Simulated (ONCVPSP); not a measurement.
## cobalt: ONCV pseudisation with LDA (Perdew-Wang 92), scalar-relativistic reference atom.

ONCVPSP 4.0.1 input, shortened (lines: element, Z, core and valence counts, functional; n l f; lmax; l rc ep ncon nbas qcut; lloc lpopt rc5 dvloc0; l nproj debl; icmod fcfact rcfact), LDA (Perdew-Wang 92), scalar-relativistic:

```
  Co 27.00    5    2  -001012      upf
    1    0    2.00
    2    0    2.00
    2    1    6.00
    3    0    2.00
    3    1    6.00
    3    2    7.00
    4    0    1.50
    2
    0    1.90    0.00    4    8    3.50
    1    1.75    0.14    4    9    4.70
    2    1.20    0.00    4    8   12.90
    4    5    0.85    2.00
    0    1    2.70
    1    2    3.20
    2    3    2.80
    0    0.00    0.00
```

All-electron outer shells of the reference configuration (LDA (PZ), scalar-relativistic, ld1.x):

```
shell  level (eV)  outermost node (bohr)  outermost maximum (bohr)
   3p      -69.77                   0.28                      0.68
   3d      -12.68                      –                      0.66
   4s       -9.25                   0.96                      2.23
```

What the tests gave:

```json
{
 "Cutoffs needed": "66 Ha and 74 Ha (the cutoffs (Ha) at which the residual kinetic energy of the hardest occupied pseudo-wave falls to 1 and 0.1 mHa per electron)",
 "Ghost test": "ghosts flagged at negative energy: s at -190.2 eV, p at -45.4 eV, p at -2.20 eV (the flag in p may be a real empty level of the ion) (a further GHOST(-) flag falls on a real empty level of the atom); no localised positive-energy state flagged; a true bound ghost makes a file unfit for plane-wave use",
 "Configuration tests": "1 of 4 tests not solved or not reliable"
}
```

Generation and tests took about 4 s on one core of a shared server CPU.
